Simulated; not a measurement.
Program: an electronic-structure code.

input.yaml

```yaml
accuracy: low
crystal:
  lattice:
    - [7.960219, 0.0, 0.0]
    - [0.0, 7.960219, 0.0]
    - [0.0, 0.0, 7.960219]
  atoms:
    - { symbol: C, position: [0.8661945, -0.02447235, 0.40501575] }
    - { symbol: C, position: [0.91396338, -0.00374249, 0.61236535] }
    - { symbol: O, position: [0.82591388, 0.12738614, 0.70034422] }
    - { symbol: H, position: [0.85147048, 0.10666643, 0.81916615] }
    - { symbol: H, position: [0.89671881, -0.12726121, 0.66196536] }
    - { symbol: H, position: [1.04851336, 0.01691706, 0.62098626] }
    - { symbol: H, position: [0.93546313, -0.13287893, 0.37438596] }
    - { symbol: H, position: [0.72999766, -0.02570627, 0.40310362] }
    - { symbol: H, position: [0.90508093, 0.09656186, 0.35301142] }
    - { symbol: C, position: [0.51718812, 0.54078128, 0.13542645] }
    - { symbol: C, position: [0.64289776, 0.48192744, 0.27058239] }
    - { symbol: O, position: [0.76623167, 0.3603795, 0.22258123] }
    - { symbol: H, position: [0.82949922, 0.35228454, 0.3207428] }
    - { symbol: H, position: [0.70852171, 0.59251227, 0.31625738] }
    - { symbol: H, position: [0.57333125, 0.42211767, 0.37541375] }
    - { symbol: H, position: [0.44871495, 0.67501747, 0.16261984] }
    - { symbol: H, position: [0.54840097, 0.53323773, 0.00148939] }
    - { symbol: H, position: [0.40779635, 0.44654742, 0.13935717] }
    - { symbol: C, position: [0.25164297, 0.139909, -0.08241274] }
    - { symbol: C, position: [0.12132498, 0.23679551, 0.02755935] }
    - { symbol: O, position: [-0.04843119, 0.16428751, 0.01235851] }
    - { symbol: H, position: [-0.13313474, 0.22470109, 0.07911098] }
    - { symbol: H, position: [0.16547926, 0.18383272, 0.15222664] }
    - { symbol: H, position: [0.09479015, 0.37072885, 0.02467255] }
    - { symbol: H, position: [0.37895889, 0.1848779, -0.09595306] }
    - { symbol: H, position: [0.25554289, 0.01203095, -0.03178584] }
    - { symbol: H, position: [0.20846387, 0.11448265, -0.21074166] }
    - { symbol: C, position: [0.2245098, 0.65625507, 0.58272197] }
    - { symbol: C, position: [0.17172554, 0.49626646, 0.67804193] }
    - { symbol: O, position: [0.09878483, 0.37627632, 0.57629098] }
    - { symbol: H, position: [0.03211477, 0.29368154, 0.6386068] }
    - { symbol: H, position: [0.26579516, 0.45531778, 0.77723154] }
    - { symbol: H, position: [0.07072485, 0.52862541, 0.77772238] }
    - { symbol: H, position: [0.36594144, 0.6920631, 0.60440115] }
    - { symbol: H, position: [0.22396348, 0.63633509, 0.44670324] }
    - { symbol: H, position: [0.14160523, 0.76093739, 0.60513354] }
basis:
  ecutwfc: 420.0
kpoints:
  mp_grid: { grid: [1, 1, 1] }
hamiltonian:
  xc: pbe
  dispersion: d3bj
scf:
  occupations: { method: fermi_dirac, width: 0.02 }
  lower_state_search: "off"
  max_iter: 54
md:
  timestep: 0.75
  n_steps: 25
  ensemble: npt_langevin
  temperature: 100000.0
  initial_velocities: maxwell_boltzmann
  seed: 577664
  friction: 0.05
  pressure: 20.0
  fix_cell: [shape]
```

Launched with:

```bash
$ dft run input.yaml --threads 1 --pin off --max-ram 3072MiB --backend cpu --events-out ev --progress --plain --runs-dir out
```

Is this a sound run?

The starting temperature is far beyond what bonds survive. The program accepted the input, but its numbers aren't properties of this system. The run went to its last step.

```
md step     0: t =     0.00 fs  T = 97222.2 K  F+E_penalty+E_count = -4660.30124579 eV  E_kin = 452.409996 eV  conserved = -4198.55575957 eV  P_inst = 94.7486 GPa  V = 504.4000 Å³  selection 1  (9 SCF iters)
[... lines left out ...]
```

Timing: the PBE-D3(BJ) dynamics run behind this (36 atoms in its input) took 99 s of wall time on one thread of Intel Xeon 6975P-C (Granite Rapids), with a peak memory of 0.6 GiB. The host was shared with other jobs. The program was a development build.
